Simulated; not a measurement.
Basis-set extrapolation for CH₇Cl₂NSi₂, SMILES `CN([SiH2]Cl)[SiH2]Cl` (PBE0-D4/def2-TZVP geometry, frozen core). Multiplicity 1, RHF reference.

```tsv
	def2-TZVPP	def2-QZVPP
HF	-1593.505962	-1593.554828
MP2 correlation	-1.005934	-1.090339
CCSD(T) correlation	-1.124217	not run
```

Energies in hartree. Use E(X) = E(∞) + A·exp(−7.88·√X) for Hartree–Fock and E(X) = E(∞) + B·X^(−2.97) for correlation, with X = 3 and 4, and add CCSD(T) minus MP2 of the smaller set to the MP2 limit.

What is the CCSD(T) energy at the basis-set limit?

HF limit: -1593.554828 + (-0.048866) × 0.13774 = -1593.56156. MP2 limit: -1.090339 + (-0.084405) × 0.74074 = -1.15286. Higher-order term: -1.124217 − (-1.005934) = -0.11828. Total: -1594.83270 hartree, 531.7 kJ/mol below CCSD(T)/def2-TZVPP.

Wall-clock time of a run on this molecule: PBE0-D4/def2-TZVP relaxation, 63 s. It ran on one NVIDIA H100 GPU, with 2 threads of AMD EPYC 7R13. Shared host and GPU; development build.
